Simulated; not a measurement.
All-electron atom: neutral hafnium in [Xe] 4f14 5d1.75 6s2 5f0.25 (fractional occupations, a model configuration). All-electron calculation, scalar-relativistic Kohn-Sham, LDA (Slater exchange, Perdew-Wang correlation), spin-polarised, spherical densities, finite nucleus; open shells are filled with parallel spins first (spin-orbit coupling, left out, can overturn this in heavy ions); Fermi nuclear charge, rms radius 5.347 fm. Program: a radial shooting solver on a logarithmic mesh with Libxc functionals.

X-ray form factor f0, the Fourier transform of the density (f0(0) = 72):

sin(theta)/lambda (1/angstrom)  f0 (electrons)
0.05                                    70.582
0.1                                     67.733
0.15                                    64.286
0.2                                     60.781
0.25                                    57.330
0.3                                     53.956
0.4                                     47.632
0.5                                     42.114
0.6                                     37.419
0.8                                     29.966
1                                       24.483
1.25                                    19.847
1.5                                     16.961
2                                       13.414

Cost: the calculation behind this took 0.51 s of wall time on one thread (processor not recorded).
